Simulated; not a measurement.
Charge is removed step by step from the 7s1/2 level of No, starting from [Rn] 5f14 7s2. All-electron calculation, Dirac Kohn-Sham, PBEsol, spin-unpolarised, spherical densities, finite nucleus; Fermi nuclear charge, rms radius 5.9 fm (estimated from 0.836 A^(1/3) + 0.57 fm). Program: a radial shooting solver on a logarithmic mesh with Libxc functionals.

removed (e),E - E(0) (eV),eigenvalue (eV),E minus straight line (eV)
0,0.000,-4.166,0.000
0.25,1.207,-5.499,-0.521
0.5,2.754,-6.883,-0.702
0.75,4.652,-8.309,-0.532
1,6.912,-9.773,0.000

Removing the whole electron costs 6.912 eV by Delta-SCF, against 4.166 eV from minus the eigenvalue at the starting occupation. Slater's transition state (half an electron removed) gives 6.883 eV. Integrating minus the eigenvalue over the occupation (Janak's theorem) gives 6.912 eV. The mean slope of the eigenvalue, de/dn, is 5.61 eV per electron. Ionisation energy of No in the NIST Atomic Spectra Database: 6.626 eV (measured).

Beside tabulated values, note that spin-unpolarised runs miss the spin-polarisation part of the exchange energy of open shells.

Timing: 5 timed runs behind this took 0.27 to 0.28 s of wall time each (median 0.28 s), on one thread (processor not recorded).
